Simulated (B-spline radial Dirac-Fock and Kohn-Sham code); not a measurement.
## X-ray scattering factor of Pr²¹⁺

System: praseodymium as Pr²¹⁺, configuration [Kr] 4d2.

Method: relativistic Hartree-Fock (Dirac-Fock) wave functions, averaged over the configuration. Computed with a radial atomic solver. f₀ is the Fourier transform of the spherical electron density, S the Waller-Hartree incoherent function, and s = sin θ/λ. The electron scattering factor follows from the Mott-Bethe formula f_e = 0.023934 Å⁻¹·(Z − f₀)/s².

```csv
s (Å⁻¹),f₀,S,f_e (Å)
0,38.000,0.000,–
0.08,37.740,0.245,79.505
0.09,37.672,0.309,63.021
0.11,37.512,0.458,42.504
0.13,37.322,0.635,30.701
0.15,37.102,0.837,23.294
0.18,36.719,1.185,16.459
0.22,36.118,1.724,11.315
0.26,35.421,2.335,8.348
0.31,34.435,3.176,6.118
0.37,33.117,4.261,4.525
0.44,31.454,5.576,3.405
0.53,29.224,7.267,2.537
0.63,26.774,9.075,1.943
0.75,24.049,11.097,1.487
0.89,21.313,13.241,1.139
1.07,18.518,15.652,0.846
1.27,16.134,17.894,0.636
1.51,13.827,20.110,0.474
1.8,11.433,22.364,0.351
2.15,9.036,24.683,0.259
2.56,7.056,26.924,0.190
3.05,5.705,29.031,0.137
```

f₀ starts at the number of electrons, 38, and has fallen to half at s ≈ 1.04 Å⁻¹. The sum of ⟨r²⟩ over the electrons is 5.542 bohr². For an ion f_e diverges as s goes to zero, because of the net charge.
